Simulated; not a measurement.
Stretching the O6–H7 bond in AlH5O2 (SMILES O.[OH][AlH2]) (multiplicity 1 held, fragments rigid). Energies count from the point at 0.975 Å.
Geometry at that point (charge 0, multiplicity 1):
```xyz
8

Al     0.637    -0.338    -0.217
H      1.182    -1.614     0.547
H      1.637     0.673    -0.925
O     -0.979    -0.432    -0.868
H     -1.406    -1.254    -1.109
O     -0.127     0.916     1.163
H     -1.043     0.901     0.829
H      0.197     1.824     1.117
```

Active spaces are followed from a long bond inwards. Curves can end on different states.

Cores are frozen in the correlated methods.

Programs: an electronic-structure code (Gaussian basis) for Hartree–Fock, density functionals and correlated methods. Values without a source in brackets are computed.

Problem. Estimate the energy at R = 3.121 Å that FIC-MRCISD+Q on CASSCF(4,3)/cc-pV(T+d)Z returns for this input.

Solution. 131.4 kcal/mol

Problem. Give the energy at R = 3.121 Å at the level FIC-MRCISD on CASSCF(4,3)/cc-pV(T+d)Z.

Solution. 129.0 kcal/mol

Problem. Estimate the energy at R = 3.121 Å that CASSCF(4,3)/cc-pV(T+d)Z returns for this input.

Solution. 113.9 kcal/mol

Doubts at one or more of the structures used: active orbitals that take no part (CASSCF(4,3)/cc-pV(T+d)Z, FIC-MRCISD on CASSCF(4,3)/cc-pV(T+d)Z, FIC-MRCISD+Q on CASSCF(4,3)/cc-pV(T+d)Z).

The program is an electronic-structure code.
